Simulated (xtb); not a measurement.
xtb input (GFN2-xTB):

```bash
xtb mol.xyz --gfn 2 --ohess tight --chrg 0 --uhf 1
```
mol.xyz:
```
10

C     -1.51350815     0.61919918    -0.14726198
C     -0.91454262    -0.73697232    -0.15672464
C      0.46895207    -0.77567853    -0.06214337
C      1.16304622     0.48451710    -0.03126187
S     -0.08019050     1.81461542    -0.10296957
H     -2.12772850     0.77504959     0.67906845
H     -1.52458830    -1.57591043    -0.22377742
H      0.97949457    -1.76002299    -0.04271709
H      1.77318951     0.55469794     0.91971865
H      1.88956242     0.64813253    -0.85422461
```

Output:

```
-----------------------------------------------------------
     |                   =====================                   |
     |                           x T B                           |
     |                   =====================                   |
     |                         S. Grimme                         |
     |          Mulliken Center for Theoretical Chemistry        |
     |                    University of Bonn                     |
      -----------------------------------------------------------

   xtb is free software: you can redistribute it and/or modify it under
   the terms of the GNU Lesser General Public License as published by
   the Free Software Foundation, either version 3 of the License, or
   (at your option) any later version.

   xtb is distributed in the hope that it will be useful,
   but WITHOUT ANY WARRANTY; without even the implied warranty of
   MERCHANTABILITY or FITNESS FOR A PARTICULAR PURPOSE.  See the
   GNU Lesser General Public License for more details.

   Cite this work as:
   * C. Bannwarth, E. Caldeweyher, S. Ehlert, A. Hansen, P. Pracht,
     J. Seibert, S. Spicher, S. Grimme, WIREs Comput. Mol. Sci., 2020, 11,
     e01493. DOI: 10.1002/wcms.1493

   for GFN2-xTB:
   * C. Bannwarth, S. Ehlert and S. Grimme., J. Chem. Theory Comput., 2019,
     15, 1652-1671. DOI: 10.1021/acs.jctc.8b01176
   for GFN1-xTB:
   * S. Grimme, C. Bannwarth, P. Shushkov, J. Chem. Theory Comput., 2017,
     13, 1989-2009. DOI: 10.1021/acs.jctc.7b00118
   for GFN0-xTB:
   * P. Pracht, E. Caldeweyher, S. Ehlert, S. Grimme, ChemRxiv, 2019, preprint.
     DOI: 10.26434/chemrxiv.8326202.v1
   for GFN-FF:
   * S. Spicher and S. Grimme, Angew. Chem. Int. Ed., 2020, 59, 15665-15673.
     DOI: 10.1002/anie.202004239

   for ALPB and GBSA implicit solvation:
   * S. Ehlert, M. Stahn, S. Spicher, S. Grimme, J. Chem. Theory Comput.,
     2021, 17, 4250-4261. DOI: 10.1021/acs.jctc.1c00471

   for ddCOSMO and CPCM-X implicit solvation:
   * M. Stahn, S. Ehlert, S. Grimme, J. Phys. Chem. A,
     2023, XX, XXXX-XXXX. DOI: 10.1021/acs.jpca.3c04382

   for DFT-D4:
   * E. Caldeweyher, C. Bannwarth and S. Grimme, J. Chem. Phys., 2017,
     147, 034112. DOI: 10.1063/1.4993215
   * E. Caldeweyher, S. Ehlert, A. Hansen, H. Neugebauer, S. Spicher,
     C. Bannwarth and S. Grimme, J. Chem. Phys., 2019, 150, 154122.
     DOI: 10.1063/1.5090222
   * E. Caldeweyher, J.-M. Mewes, S. Ehlert and S. Grimme, Phys. Chem. Chem. Phys.
     2020, 22, 8499-8512. DOI: 10.1039/D0CP00502A

   for sTDA-xTB:
   * S. Grimme and C. Bannwarth, J. Chem. Phys., 2016, 145, 054103.
     DOI: 10.1063/1.4959605

   in the mass-spec context:
   * V. Asgeirsson, C. Bauer and S. Grimme, Chem. Sci., 2017, 8, 4879.
[...]

     #   Z          #   Z                                           value/Å
     1   6 C        2   6 C                                       1.3845658
     2   6 C        3   6 C                                       1.3645625
     3   6 C        4   6 C                                       1.4870882
     1   6 C        5  16 S                                       1.7277126 (max)
     1   6 C        6   1 H                                       1.0699423 (min)
     2   6 C        7   1 H                                       1.0768894
     3   6 C        8   1 H                                       1.0736965
     4   6 C        9   1 H                                       1.0939866
     4   6 C       10   1 H                                       1.0939662

 * 3 distinct bonds (by element types)

   Z      Z             #   av. dist./Å        max./Å        min./Å
   1 H    6 C           5     1.0816962     1.0939866     1.0699423
   6 C    6 C           3     1.4120722     1.4870882     1.3645625
   6 C   16 S           1     1.7277126     1.7277126     1.7277126

           -------------------------------------------------
          |               Frequency Printout                |
           -------------------------------------------------
 projected vibrational frequencies (cm⁻¹)
eigval :       -0.00    -0.00     0.00     0.00     0.00     0.00
eigval :      203.70   425.36   518.63   595.83   614.93   669.35
eigval :      769.03   823.90   843.38   869.66  1016.69  1042.67
eigval :     1066.89  1096.56  1192.53  1226.29  1377.20  1414.00
eigval :     1474.92  2902.64  2938.33  3111.92  3142.39  3179.31
 reduced masses (amu)
   1: 11.52   2: 20.24   3: 20.51   4: 17.44   5: 17.66   6: 13.84   7: 10.55   8: 10.29
   9: 20.29  10:  2.27  11:  2.80  12: 15.59  13: 13.45  14:  5.46  15: 13.30  16:  3.14
  17:  7.20  18:  1.93  19:  2.53  20:  2.24  21:  4.30  22:  6.49  23: 10.30  24:  2.93
  25: 10.15  26:  2.01  27:  1.46  28:  1.82  29:  1.86  30:  1.87
 IR intensities (km·mol⁻¹)
   1:  0.24   2:  0.20   3:  0.17   4:  0.15   5:  0.28   6:  0.43   7:  5.10   8:  3.72
   9:  0.44  10: 21.09  11: 10.06  12:  6.16  13:  5.24  14:  0.86  15:  8.59  16:  1.50
  17:  6.75  18:  0.01  19:  0.19  20:  0.38  21:  3.24  22:  3.01  23:  4.06  24:  8.16
  25:  7.06  26:  8.92  27: 16.17  28: 22.92  29: 20.82  30:  6.27
 Raman intensities (Ä⁴*amu⁻¹)
   1:  0.00   2:  0.00   3:  0.00   4:  0.00   5:  0.00   6:  0.00   7:  0.00   8:  0.00
   9:  0.00  10:  0.00  11:  0.00  12:  0.00  13:  0.00  14:  0.00  15:  0.00  16:  0.00
  17:  0.00  18:  0.00  19:  0.00  20:  0.00  21:  0.00  22:  0.00  23:  0.00  24:  0.00
  25:  0.00  26:  0.00  27:  0.00  28:  0.00  29:  0.00  30:  0.00
 output can be read by thermo (or use thermo option).
 writing <g98.out> molden fake output.
 recommended (thermochemical) frequency scaling factor: 1.0
           -------------------------------------------------
          |             Thermodynamic Functions             |
           -------------------------------------------------

cs  symmetry found (for desy threshold:  0.10E+00) used in thermo

          ...................................................
          :                      SETUP                      :
          :.................................................:
          :  # frequencies                          24      :
          :  # imaginary freq.                       0      :
          :  linear?                             false      :
Note: The following floating-point exceptions are signalling: IEEE_UNDERFLOW_FLAG IEEE_DENORMAL
normal termination of xtb
          :  only rotor calc.                    false      :
          :  symmetry                               cs      :
          :  rotational number                       1      :
          :  scaling factor                  1.0000000      :
          :  rotor cutoff                   50.0000000 cm⁻¹ :
          :  imag. cutoff                  -20.0000000 cm⁻¹ :
          :.................................................:

    mode    ω/cm⁻¹     T·S(HO)/kcal·mol⁻¹    T·S(FR)/kcal·mol⁻¹   T·S(vib)
   ------------------------------------------------------------------------
       1    203.70    -0.62594 ( 99.64%)    -0.64022 (  0.36%)    -0.62599
   ------------------------------------------------------------------------

   temp. (K)  partition function   enthalpy   heat capacity  entropy
                                   cal/mol     cal/K/mol   cal/K/mol   J/K/mol
 298.15  VIB   2.59                 1223.842     11.806      5.999
         ROT  0.817E+05              888.752      2.981     25.458
         INT  0.212E+06             2112.594     14.787     31.457
         TR   0.760E+27             1481.254      4.968     39.221
         TOT                        3593.8481    19.7552    70.6777   295.7156

       T/K    H(0)-H(T)+PV         H(T)/Eh          T*S/Eh         G(T)/Eh
   ------------------------------------------------------------------------
    298.15    0.572716E-02    0.798043E-01    0.335813E-01    0.462231E-01
   ------------------------------------------------------------------------

         :::::::::::::::::::::::::::::::::::::::::::::::::::::
         ::                  THERMODYNAMIC                  ::
         :::::::::::::::::::::::::::::::::::::::::::::::::::::
         :: total free energy         -14.244125837442 Eh   ::
         ::.................................................::
         :: total energy              -14.290348912391 Eh   ::
         :: zero point energy           0.074077176019 Eh   ::
         :: G(RRHO) w/o ZPVE           -0.027854101071 Eh   ::
         :: G(RRHO) contrib.            0.046223074948 Eh   ::
         :::::::::::::::::::::::::::::::::::::::::::::::::::::

optimized geometry written to: xtbopt.xyz

           -------------------------------------------------
          | TOTAL ENERGY              -14.290348912391 Eh   |
          | TOTAL ENTHALPY            -14.210544574929 Eh   |
          | TOTAL FREE ENERGY         -14.244125837442 Eh   |
          | GRADIENT NORM               0.000256775917 Eh/α |
          | HOMO-LUMO GAP               2.546039760037 eV   |
           -------------------------------------------------

------------------------------------------------------------------------
------------------------------------------------------------------------
 total:
 SCF:
 ANC optimizer:
 analytical hessian:
```
